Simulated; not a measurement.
lithium hydride (HLi), singlet, geometry from GFN2-xTB (such geometries of metal compounds can be far from the true shape), with bond 2-1 at 1.25 times its length.

The program was given this input:
Input:
```yaml
crystal:
  periodic: [false, false, false]
  atoms:
    - {symbol: Li, position_ang: [-0.00000000, -0.00000000, -0.34356182]}
    - {symbol: H, position_ang: [0.00000000, 0.00000000, 1.37424727]}
basis:
  gaussian:
    orbitals: pcseg-1.json
hamiltonian:
  xc: b3lyp
scf: {lower_state_search: off}
magnetization: {spin_polarized: true}
```
The basis file holds pcseg-1 in the JSON format of the Basis Set Exchange.

Problem. What does this run give for the total energy, number of basis functions?

Solution. 
```json
{
  "total_energy": "-8.0815 Eh",
  "number_of_basis_functions": "14"
}
```
